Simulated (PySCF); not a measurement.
C2H6BF2N, SMILES FB(NCC)F. Atoms are numbered in the order given.

```xyz
12

C     -2.4719    -0.2942    -0.1633
C     -1.1167    -0.8332    -0.5906
N     -0.0925     0.1848    -0.6569
B      1.0033     0.3012     0.1971
F      1.2235    -0.5844     1.1663
F      1.8702     1.3028     0.0679
H     -2.4129     0.1636     0.8358
H     -2.8355     0.4743    -0.8645
H     -3.2230    -1.0982    -0.1315
H     -0.7762    -1.6000     0.1208
H     -1.2076    -1.3389    -1.5686
H     -0.2254     0.8985    -1.3633
```
Charge 0, spin multiplicity 1.

Coordinates come from a PBE0-D3(BJ)/def2-SVP optimisation. This is a generated structure with no PubChem entry under its InChIKey; it may be hypothetical. The values are those of a single conformer.

Calculation: B3LYP/def2-TZVP (PySCF).

Atomic charges (e):

```
atom  meta-Löwdin  Mulliken    IAO
----  -----------  --------  -----
C1            ___     -0.32  -0.41
C2            ___     -0.07  -0.12
N3            ___     -0.30  -0.47
B4           0.62      0.48   0.73
F5          -0.32     -0.28  -0.35
F6          -0.32     -0.26  -0.35
H7           0.11      0.11   0.14
H8           0.10      0.10   0.13
H9           0.11      0.11   0.14
H10          0.12      0.12   0.15
H11          0.10      0.10   0.13
H12           ___      0.21   0.27
```

Problem. Complete the blanks. (Estimate from the structure and the level; the computed values follow.)

Solution. 
- C1, meta-Löwdin: -0.33
- C2, meta-Löwdin: -0.07
- N3, meta-Löwdin: -0.36
- H12, meta-Löwdin: 0.24

Computed Mayer and Wiberg (Löwdin basis) orders of the bonds:
| bond | Mayer | Wiberg |
|---|---|---|
| C1–C2 | 0.97 | 1.31 |
| C2–N3 | 0.89 | 1.27 |
| N3–B4 | 1.38 | 1.71 |
| B4–F5 | 1.15 | 2.04 |
| B4–F6 | 1.15 | 2.05 |
| C1–H7 | 0.97 | 0.91 |
| C1–H8 | 0.97 | 0.91 |
| C1–H9 | 0.97 | 0.90 |
| C2–H10 | 0.97 | 0.85 |
| C2–H11 | 0.97 | 0.86 |
| N3–H12 | 0.92 | 0.83 |
